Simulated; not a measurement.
A CCSD(T) single point on `C=C1C[Si]1(O)Cl`.

```yaml
crystal:
  periodic: [false, false, false]
  atoms:
    - {symbol: C, position_ang: [-0.061356, -1.800014, 0.891011]}
    - {symbol: C, position_ang: [0.002040, -0.588740, 0.371760]}
    - {symbol: C, position_ang: [1.091495, 0.520419, 0.355062]}
    - {symbol: Si, position_ang: [-0.464284, 0.896858, -0.516711]}
    - {symbol: O, position_ang: [-0.469902, 1.026849, -2.138807]}
    - {symbol: Cl, position_ang: [-1.847979, 2.157896, 0.302654]}
    - {symbol: H, position_ang: [0.764792, -2.226065, 1.456834]}
    - {symbol: H, position_ang: [-0.944957, -2.419314, 0.772743]}
    - {symbol: H, position_ang: [1.318544, 0.975949, 1.318224]}
    - {symbol: H, position_ang: [1.992381, 0.281355, -0.210170]}
    - {symbol: H, position_ang: [-1.315376, 1.117608, -2.582098]}
basis:
  gaussian: {orbitals: def2-TZVPP}
correlation: {method: ccsd_t}
```

```sh
$ dft run in.yaml --threads 4 --pin off --events-out ev --progress --plain --max-ram 10444MiB
```

The program prints (abridged):

```
Functional definition: HF
1660 factors; integrals over basis functions are off by at most 1.2e-3 eV
mean field evaluation 1: about -25571.9426 eV, gradient 4.6e1 eV
mean field evaluation 2: about -25572.3000 eV, gradient 4.6e1 eV
mean field evaluation 4: about -25577.0612 eV, gradient 4.6e0 eV
mean field evaluation 8: about -25577.1460 eV, gradient 3.2e-1 eV
mean field -25577.14645808 eV, -939.9427955218 hartree, gradient 4.6e-6 eV, S^2 0.000000; 0 other end points of the search recorded, 0 dependent functions left out; unrestricted orbitals would lower it
14 core orbitals not correlated: weight in the atoms' cores, before any rotation towards them, 1.000 or more for the frozen orbitals, at most 0.000 for the correlated occupied ones
reference -25577.14645808 eV, -939.9427955218 hartree; 17, 17 occupied and 247, 247 virtual orbitals, 1660 factors
second order -27.85037830 eV of doubles, -0.00000000 eV of singles
cycle   1  -28.23287741 eV  change   -3.8e-1 eV  update   1.1e-1
cycle   2  -28.88752036 eV  change   -6.5e-1 eV  update   3.3e-2
cycle   3  -29.02969300 eV  change   -1.4e-1 eV  update   1.6e-2
cycle   4  -29.01837508 eV  change    1.1e-2 eV  update   4.1e-3
cycle   5  -29.01812909 eV  change    2.5e-4 eV  update   1.7e-3
cycle   6  -29.01895797 eV  change   -8.3e-4 eV  update   4.7e-4
cycle   7  -29.01880433 eV  change    1.5e-4 eV  update   2.0e-4
cycle   8  -29.01875399 eV  change    5.0e-5 eV  update   6.2e-5
cycle   9  -29.01878216 eV  change   -2.8e-5 eV  update   3.0e-5
perturbative correction -1.31081039 eV, -0.0481713933 hartree
Total energy: -25607.47605063 eV, -941.0573874900 hartree
```

Run time 4.6 min (4 threads of an Arm Neoverse V1 on a shared host); peak host memory 7.7 GiB.

Correlation energy per correlated electron: -0.892 eV. T1 diagnostic: 0.0113.
